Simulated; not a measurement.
Vertical ionisation energy (eV) of eight compounds of closed-shell metals: PBE beside PBE0, computed with an electronic-structure code for isolated molecules in the bases named; differences from unrounded values. The eight are the first of their class met in an unordered collection, after screening for sound electronic states; none was chosen by its value. Functionals give these values as differences of separate SCF runs (ΔSCF), EOM-CCSD as a root; each molecule has one DFT geometry for both levels.

| molecule | basis | PBE0 |
|---|---|---|
| AlClH4O2Si, SMILES [OH][Al]([OH])[SiH2]Cl | def2-SVPD | 10.03 |
| Ga(H)(OH)2(OH2) (GaH5O3), SMILES O.[OH][GaH][OH] (of its parts, which are bonded in the computed structure), neutral, multiplicity 1 | def2-SVPD | 10.51 |
| CH5AlFNO, SMILES [NH]([Al]([OH])[F])C | def2-SVPD | 9.24 |
| Al(H)2(Cl)(MeCN) (C₂H₅AlClN), SMILES CC#N.[AlH2][Cl] (of its parts, which are bonded in the computed structure), neutral, multiplicity 1 | def2-SVPD | 9.39 |
| Al(F)(Cl)(vinyl) (C₂H₃AlClF), SMILES C=[CH][Al]([F])[Cl] | def2-SVPD | 10.75 |
| Al(All)(H)2 (C₃H₇Al), SMILES C=C[CH2][AlH2] | def2-SVPD | 8.89 |
| Al2(mu-OH)2(H)4 (Al2H6O2), SMILES [OH][AlH2].[OH][AlH2] (of the two monomers; the molecule is their bridged dimer), neutral, multiplicity 1 | def2-SVPD | 9.59 |
| Al(Me)(OH)(SeH) (CH₅AlOSe), SMILES [CH3][Al]([OH])[SeH] | def2-SVPD | 9.45 |

Problem. Estimate the PBE values and say how PBE differs from PBE0 over the set. (The exact figures need the calculation; the answer reports its results.)

Solution. 
```
molecule                                                                                                                                       PBE  difference
-------------------------------------------------------------------------------------------------------------------------------------------  -----  ----------
AlClH4O2Si, SMILES [OH][Al]([OH])[SiH2]Cl                                                                                                     9.65       -0.38
Ga(H)(OH)2(OH2) (GaH5O3), SMILES O.[OH][GaH][OH] (of its parts, which are bonded in the computed structure), neutral, multiplicity 1         10.00       -0.51
CH5AlFNO, SMILES [NH]([Al]([OH])[F])C                                                                                                         9.10       -0.14
Al(H)2(Cl)(MeCN) (C₂H₅AlClN), SMILES CC#N.[AlH2][Cl] (of its parts, which are bonded in the computed structure), neutral, multiplicity 1      9.02       -0.37
Al(F)(Cl)(vinyl) (C₂H₃AlClF), SMILES C=[CH][Al]([F])[Cl]                                                                                     10.57       -0.18
Al(All)(H)2 (C₃H₇Al), SMILES C=C[CH2][AlH2]                                                                                                   8.90        0.00
Al2(mu-OH)2(H)4 (Al2H6O2), SMILES [OH][AlH2].[OH][AlH2] (of the two monomers; the molecule is their bridged dimer), neutral, multiplicity 1   9.03       -0.55
Al(Me)(OH)(SeH) (CH₅AlOSe), SMILES [CH3][Al]([OH])[SeH]                                                                                       9.27       -0.18
```
PBE lies below PBE0 in 7 and above it in 0 of the eight; the mean signed difference is -0.29 and the largest -0.55 eV.
